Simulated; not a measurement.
Values are calculated unless marked as measured or tabulated.
U II, configuration [Rn] 5f3 7s2. Code: a radial shooting solver on a logarithmic mesh with Libxc functionals. Model: Dirac Kohn-Sham, LDA (Slater exchange, Perdew-Wang correlation), spin-unpolarised, spherical densities, point nucleus; open shells fill j = l - 1/2 first.

Unscreened Slater integrals over Kohn-Sham orbitals (cm^-1). Large and small components are both included. Empty in this configuration: 5f7/2.

| integral | value |
|---|---|
| F0(7s1/2,7s1/2) | 53781 |
| F0(7s1/2,5f5/2) | 66991 |
| G3(7s1/2,5f5/2) | 5216.9 |
| F0(7s1/2,6p3/2) | 64979 |
| G1(7s1/2,6p3/2) | 8015.1 |
| F0(7s1/2,6p1/2) | 66114 |
| G1(7s1/2,6p1/2) | 4821.7 |
| F0(7s1/2,5f7/2) | 66762 |
| G3(7s1/2,5f7/2) | 5570.3 |
| F0(5f5/2,5f5/2) | 139010 |
| F2(5f5/2,5f5/2) | 67699 |
| F4(5f5/2,5f5/2) | 43636 |
| F0(5f5/2,6p3/2) | 115990 |
| F2(5f5/2,6p3/2) | 52608 |
| G2(5f5/2,6p3/2) | 37090 |
| G4(5f5/2,6p3/2) | 26940 |
| F0(5f5/2,6p1/2) | 126730 |
| G2(5f5/2,6p1/2) | 47452 |
| F0(5f5/2,5f7/2) | 136970 |
| F2(5f5/2,5f7/2) | 66571 |
| F4(5f5/2,5f7/2) | 42864 |
| G2(5f5/2,5f7/2) | 66503 |
| G4(5f5/2,5f7/2) | 42830 |
| G6(5f5/2,5f7/2) | 31219 |
| F0(6p3/2,6p3/2) | 105080 |
| F2(6p3/2,6p3/2) | 57368 |
| F0(6p3/2,6p1/2) | 111590 |
| G2(6p3/2,6p1/2) | 57475 |
| F0(6p3/2,5f7/2) | 114890 |
| F2(6p3/2,5f7/2) | 52718 |
| G2(6p3/2,5f7/2) | 38061 |
| G4(6p3/2,5f7/2) | 27498 |
| F0(6p1/2,6p1/2) | 120070 |
| F0(6p1/2,5f7/2) | 125290 |
| G4(6p1/2,5f7/2) | 34142 |
| F0(5f7/2,5f7/2) | 135020 |
| F2(5f7/2,5f7/2) | 65531 |
| F4(5f7/2,5f7/2) | 42162 |
| F6(5f7/2,5f7/2) | 30719 |

Time and hardware: the calculation behind this took 0.29 s on one thread (processor not recorded).
